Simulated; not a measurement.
Ligand exchange: C3H8BF + C2H2O → C3H9BO + C2HF

Species: C3H8BF `CCB(C)F`, singlet; C2H2O (ethynol) `C#CO`, singlet; C3H9BO `CCB(C)O`, singlet; C2HF (fluoroacetylene) `C#CF`, singlet. The partners trade F for OH: B–F and C–OH bonds give way to B–OH and C–F.

Shapes, held fixed at every level: PBE0-D4/def2-TZVP. Flexible molecules stand in one conformer, not always the lowest. Programs: an electronic-structure code. The zero-point and thermal change to 298 K, harmonic and unscaled (PBE0-D4/def2-TZVP), is +2.9 kJ/mol.

| level | kind | ΔH(298 K) (kJ/mol) | less CCSD(T)/CBS estimate |
| --- | --- | --- | --- |
| HF/def2-SVP | Hartree–Fock | +67.3 | +12.3 |
| PBE-D4/def2-TZVPP | GGA | +53.7 | -1.3 |
| B3LYP-D4/def2-TZVPP | global hybrid | +57.5 | +2.5 |
| wB97X-V/def2-TZVPP | range-separated hybrid | +56.8 | +1.8 |
| MP2/def2-TZVPP | perturbation theory | +56.0 | +1.0 |
| CCSD/def2-SVP | coupled cluster or CI | +52.7 | -2.3 |
| CCSD(T)/def2-TZVPP | coupled cluster or CI | +54.1 | -0.9 |
| CCSD(T)/CBS estimate | coupled cluster or CI | +55.0 | 0.0 |

The highest level, CCSD(T)/CBS estimate, gives ΔH(298 K) = +55.0 kJ/mol; the levels span +52.7 to +67.3. The column of differences is taken from that level and isn't an error. No measured value is set beside it here. The CBS estimate extrapolates MP2 from def2-TZVPP and def2-QZVPP and adds CCSD(T) − MP2 in the triple-zeta set, cores frozen.

Time and hardware: 24 of the runs behind this (inputs of 4 to 14 atoms) took 0.3 s to 4.1 min of wall time each (median 4.5 s), on 2 to 4 threads of various AMD EPYC, Arm Neoverse and Intel Xeon processors. The hosts were shared with other jobs. The program was a development build.
